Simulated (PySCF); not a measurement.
C₇H₈CuN, triplet (typed; the unrestricted solution is spin-contaminated), at the geometry of the source list (the multiplicity is a formal guess); M06/STO-3G run with PySCF.

The PySCF input:
```python
from pyscf import gto, scf, dft

mol = gto.Mole()
mol.atom = '''
    Cu   -0.15700000   -0.05940000   -0.22970000
    C    -2.08770000   -0.64720000   -0.99490000
    C    -1.12710000   -1.60180000   -1.39060000
    C    -0.17370000   -0.95050000   -2.20060000
    C    -0.54490000    0.40630000   -2.30600000
    C    -1.72780000    0.59380000   -1.56120000
    H    -2.98270000   -0.84810000   -0.42900000
    H    -1.16110000   -2.65790000   -1.17820000
    H     0.64870000   -1.42200000   -2.71350000
    H    -0.05480000    1.14980000   -2.91310000
    H    -2.29980000    1.50530000   -1.50130000
    C     2.20380000    0.85620000    3.28850000
    N     1.44550000    0.56290000    2.16050000
    C     0.81160000    0.31330000    1.21620000
    H     2.13080000    1.92260000    3.50960000
    H     3.24720000    0.59390000    3.10520000
    H     1.82920000    0.28290000    4.13840000
'''
mol.basis = 'sto-3g'
mol.spin = 2
mol.verbose = 3
mol.build()

mf = dft.UKS(mol)
mf.xc = 'm06'
mf.kernel()
mf.analyze()
```

Task: Predict the main parts of the log of this PySCF run.

Result: 
```
SCF not converged.
SCF energy = -1943.43252278688 after 50 cycles  <S^2> = 2.2207073  2S+1 = 3.1436968
**** MO energy ****
                             alpha | beta                alpha | beta
[...]
To work with the spin densities directly, `use mulliken_meta_spin()` only printing them here.

 ** Mulliken spin pop alpha/beta on meta-lowdin orthogonal AOs **
 ** Mulliken Spin Density (per atom)  **
spin density of  0 Cu =      1.76768
spin density of  1 C =      0.02395
spin density of  2 C =     -0.01052
spin density of  3 C =      0.00212
spin density of  4 C =      0.04868
spin density of  5 C =     -0.02777
spin density of  6 H =     -0.00278
spin density of  7 H =     -0.00029
spin density of  8 H =     -0.00093
spin density of  9 H =     -0.00384
spin density of  10 H =      0.00112
spin density of  11 C =     -0.00318
spin density of  12 N =      0.05782
spin density of  13 C =      0.13807
spin density of  14 H =     -0.00435
spin density of  15 H =      0.00249
spin density of  16 H =      0.01173
 ** Mulliken pop alpha/beta on meta-lowdin orthogonal AOs **
 ** Mulliken atomic charges   ( Nelec_alpha | Nelec_beta ) **
charge of  0Cu =      0.96069  (    14.90350     13.13582 )
charge of  1C =     -0.17244  (     3.09820      3.07425 )
charge of  2C =     -0.18431  (     3.08689      3.09741 )
charge of  3C =     -0.17846  (     3.09029      3.08817 )
charge of  4C =     -0.16635  (     3.10751      3.05883 )
charge of  5C =     -0.18762  (     3.07992      3.10770 )
charge of  6H =      0.07506  (     0.46108      0.46386 )
charge of  7H =      0.07601  (     0.46185      0.46214 )
charge of  8H =      0.07661  (     0.46123      0.46216 )
charge of  9H =      0.07551  (     0.46032      0.46416 )
charge of  10H =      0.07688  (     0.46212      0.46100 )
charge of  11C =     -0.04981  (     3.02332      3.02649 )
charge of  12N =     -0.11578  (     3.58680      3.52898 )
charge of  13C =     -0.48714  (     3.31261      3.17454 )
charge of  14H =      0.07127  (     0.46219      0.46654 )
charge of  15H =      0.06742  (     0.46754      0.46504 )
charge of  16H =      0.06245  (     0.47464      0.46291 )
Dipole moment(X, Y, Z, Debye): -0.38470, -0.13576, -0.65552
```

The run did not converge; its last values are not results.
